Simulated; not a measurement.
`BC1=C(C)S1` + `N[SiH2]F` → `B[SiH](N)F` + `CC1=CS1`  (formal exchange of groups at a B–C bond)

Calculated with an electronic-structure code (gas phase, PBE0-D4/def2-TZVP geometries, no zero-point term in ΔE). CBS: MP2 limit from def2 TZ/QZ plus the TZ coupled-cluster correction, frozen cores. DFT in def2-TZVPP. B3LYP here is the variant with VWN-RPA as its local correlation; programs differ in this. HSE06 is defined as in plane-wave codes. One conformer a species, not always the lowest.

`BC1=C(C)S1`:

Cartesian coordinates in Å:
```
B 0.550 -2.111 -0.073
C 0.404 -0.691 -0.473
C 0.040 0.557 -0.352
C -0.623 1.551 0.493
S 0.812 0.564 -1.901
H 0.089 -2.409 0.992
H 1.092 -2.918 -0.762
H -1.459 1.992 -0.058
H -0.982 1.105 1.420
H 0.078 2.360 0.715
```

`N[SiH2]F`:

Cartesian coordinates in Å:
```
N 0.934 -0.075 0.469
Si -0.624 -0.010 -0.196
F -0.712 0.712 -1.626
H 1.621 -0.739 0.152
H 1.360 0.724 0.907
H -1.484 0.783 0.710
H -1.095 -1.396 -0.414
```

`B[SiH](N)F`:

```xyz
9

B     1.239    0.904    0.520
Si   -0.618    0.222    0.191
N    -0.463   -1.090   -0.883
F    -1.242   -0.159    1.629
H     1.576    2.034    0.326
H     2.084    0.143    0.898
H    -1.606    1.139   -0.429
H    -1.208   -1.391   -1.489
H     0.238   -1.802   -0.763
```

`CC1=CS1`:

Z-matrix (Å, degrees):
```
C
C 1 1.458
H 1 1.094 2 110.0
H 1 1.092 2 110.8 3 -120.9
H 1 1.094 2 110.0 3 118.2
C 2 1.274 1 154.7 3 120.9
S 2 1.845 1 136.1 3 -59.1
H 6 1.075 2 151.9 1 -0.0
```

```json
{"level": "LDA (SPW92)", "ΔE (kJ/mol)": "129.4", "difference from CCSD(T)/CBS": "28.1"}
{"level": "PBE-D4", "ΔE (kJ/mol)": "122.2", "difference from CCSD(T)/CBS": "20.9"}
{"level": "revPBE-D4", "ΔE (kJ/mol)": "120.9", "difference from CCSD(T)/CBS": "19.6"}
{"level": "BLYP-D4", "ΔE (kJ/mol)": "126.6", "difference from CCSD(T)/CBS": "25.3"}
{"level": "r2SCAN-D4", "ΔE (kJ/mol)": "126.2", "difference from CCSD(T)/CBS": "24.9"}
{"level": "PBE0-D4", "ΔE (kJ/mol)": "110.9", "difference from CCSD(T)/CBS": "9.6"}
{"level": "B3LYP-D4", "ΔE (kJ/mol)": "117.6", "difference from CCSD(T)/CBS": "16.3"}
{"level": "r2SCANh-D4", "ΔE (kJ/mol)": "121.7", "difference from CCSD(T)/CBS": "20.4"}
{"level": "r2SCAN0-D4", "ΔE (kJ/mol)": "115.5", "difference from CCSD(T)/CBS": "14.2"}
{"level": "HSE06-D4", "ΔE (kJ/mol)": "112.1", "difference from CCSD(T)/CBS": "10.8"}
{"level": "BHLYP-D4", "ΔE (kJ/mol)": "107.4", "difference from CCSD(T)/CBS": "6.1"}
{"level": "CAM-B3LYP-D4", "ΔE (kJ/mol)": "107.1", "difference from CCSD(T)/CBS": "5.8"}
{"level": "ωB97M-V", "ΔE (kJ/mol)": "103.9", "difference from CCSD(T)/CBS": "2.6"}
{"level": "B2PLYP", "ΔE (kJ/mol)": "115.7", "difference from CCSD(T)/CBS": "14.4"}
{"level": "PBE-QIDH", "ΔE (kJ/mol)": "107.4", "difference from CCSD(T)/CBS": "6.1"}
{"level": "PBE", "ΔE (kJ/mol)": "121.8", "difference from CCSD(T)/CBS": "20.5"}
{"level": "revPBE", "ΔE (kJ/mol)": "119.2", "difference from CCSD(T)/CBS": "17.9"}
{"level": "BLYP", "ΔE (kJ/mol)": "125.7", "difference from CCSD(T)/CBS": "24.4"}
{"level": "PBE0", "ΔE (kJ/mol)": "110.5", "difference from CCSD(T)/CBS": "9.2"}
{"level": "B3LYP", "ΔE (kJ/mol)": "117.0", "difference from CCSD(T)/CBS": "15.7"}
{"level": "r2SCANh", "ΔE (kJ/mol)": "121.5", "difference from CCSD(T)/CBS": "20.2"}
{"level": "r2SCAN0", "ΔE (kJ/mol)": "115.2", "difference from CCSD(T)/CBS": "13.9"}
{"level": "HSE06", "ΔE (kJ/mol)": "111.7", "difference from CCSD(T)/CBS": "10.4"}
{"level": "BHLYP", "ΔE (kJ/mol)": "107.1", "difference from CCSD(T)/CBS": "5.8"}
{"level": "CAM-B3LYP", "ΔE (kJ/mol)": "106.6", "difference from CCSD(T)/CBS": "5.3"}
{"level": "LC-ωPBE", "ΔE (kJ/mol)": "87.6", "difference from CCSD(T)/CBS": "-13.7"}
{"level": "RPA@PBE/def2-TZVPP", "ΔE (kJ/mol)": "108.0", "difference from CCSD(T)/CBS": "6.7"}
{"level": "HF/def2-SVP", "ΔE (kJ/mol)": "94.6", "difference from CCSD(T)/CBS": "-6.7"}
{"level": "MP2/def2-SVP", "ΔE (kJ/mol)": "114.5", "difference from CCSD(T)/CBS": "13.2"}
{"level": "CCSD/def2-SVP", "ΔE (kJ/mol)": "101.3", "difference from CCSD(T)/CBS": "0.0"}
{"level": "CCSD(T)/def2-SVP", "ΔE (kJ/mol)": "109.2", "difference from CCSD(T)/CBS": "7.9"}
{"level": "MP2/def2-TZVPP", "ΔE (kJ/mol)": "110.8", "difference from CCSD(T)/CBS": "9.5"}
{"level": "SCS-MP2/def2-TZVPP", "ΔE (kJ/mol)": "103.8", "difference from CCSD(T)/CBS": "2.5"}
{"level": "CCSD/def2-TZVPP", "ΔE (kJ/mol)": "96.4", "difference from CCSD(T)/CBS": "-4.9"}
{"level": "HF/def2-QZVPP", "ΔE (kJ/mol)": "94.3", "difference from CCSD(T)/CBS": "-7.0"}
{"level": "MP2/def2-QZVPP", "ΔE (kJ/mol)": "109.4", "difference from CCSD(T)/CBS": "8.1"}
{"level": "SCS-MP2/def2-QZVPP", "ΔE (kJ/mol)": "102.4", "difference from CCSD(T)/CBS": "1.1"}
{"level": "HF/CBS(def2)", "ΔE (kJ/mol)": "94.3", "difference from CCSD(T)/CBS": "-7.0"}
{"level": "MP2/CBS(def2)", "ΔE (kJ/mol)": "108.4", "difference from CCSD(T)/CBS": "7.1"}
{"level": "CCSD/CBS(def2)", "ΔE (kJ/mol)": "94.0", "difference from CCSD(T)/CBS": "-7.3"}
{"level": "CCSD(T)/CBS", "ΔE (kJ/mol)": "101.3", "difference from CCSD(T)/CBS": "0"}
```

Largest T1 diagnostic among the species: 0.018.

From BLYP to BHLYP (50 % exact exchange), in def2-TZVPP and without D4, ΔE moves by −18.6 kJ/mol. Leaving LDA and LC-ωPBE aside and taking each functional with its dispersion term where it has one, the values, not all of them listed here, spread over 31.5 kJ/mol, from ωB97X-V to BLYP-D4. LDA lies +7.7 kJ/mol from PBE without D4.

CCSD(T)/CBS has its own doubt, a few kJ/mol and more with outer-core shells, so smaller differences from it don't rank the levels.

Wall-clock times of runs on species here (7 to 10 atoms): BLYP-D4/def2-TZVPP single point (4 runs), 1.6 to 3.8 s each; BHLYP-D4/def2-TZVPP single point (4 runs), 1.8 to 5.5 s each; CCSD(T)/def2-SVP single point (4 runs), 1 to 8 s each; r2SCANh-D4/def2-TZVPP single point (4 runs), 3.2 to 9 s each; wB97M-V/def2-TZVPP single point (4 runs), 6.5 to 21 s each; PBE0-D4/def2-TZVP vibrational analysis (4 runs), 43 s to 3.8 min each. They ran on 2 threads of various Arm Neoverse and Intel Xeon processors (where recorded). Some hosts were shared, and the program was a development build.
